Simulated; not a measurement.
Cartesian coordinates in Å:
```
C -1.375 2.215 2.458
C -0.813 1.239 2.001
Hf 0.249 -0.520 1.225
O -0.734 -2.113 1.582
Cl 2.480 -0.518 2.036
N 0.265 -0.272 -0.760
C -0.304 -1.039 -1.837
C 0.994 0.896 -1.206
H -1.868 3.071 2.859
H -1.103 -2.884 2.002
H -0.841 -1.906 -1.447
H 0.473 -1.400 -2.526
H -1.011 -0.437 -2.424
H 1.838 0.624 -1.853
H 1.406 1.454 -0.355
H 0.344 1.589 -1.755
```

Charge 0, multiplicity 1. Hf: def2 effective core potential.

**Question.** List the CAM-B3LYP/def2-TZVPP orbital energies in eV. (Estimate.)

**Answer.** The calculation gave: Occupied: -2763.61, -522.74, -391.29, -279.69, -279.54, -278.63, -277.92, -258.40, -197.38, -197.35, -197.34, -69.90, -38.61, -38.24, -38.10, -28.79, -26.63, -23.50, -22.00, -21.76, -18.79, -16.38, -16.06, -14.85, -14.55, -14.35, -12.73, -12.20, -11.88, -11.74, -11.63, -11.12, -10.84, -10.44, -10.29, -9.35, -9.24, -8.11. Lowest empty: -0.01, 0.37, 0.78, 1.31, 1.46, 1.59, 2.14, 2.91.
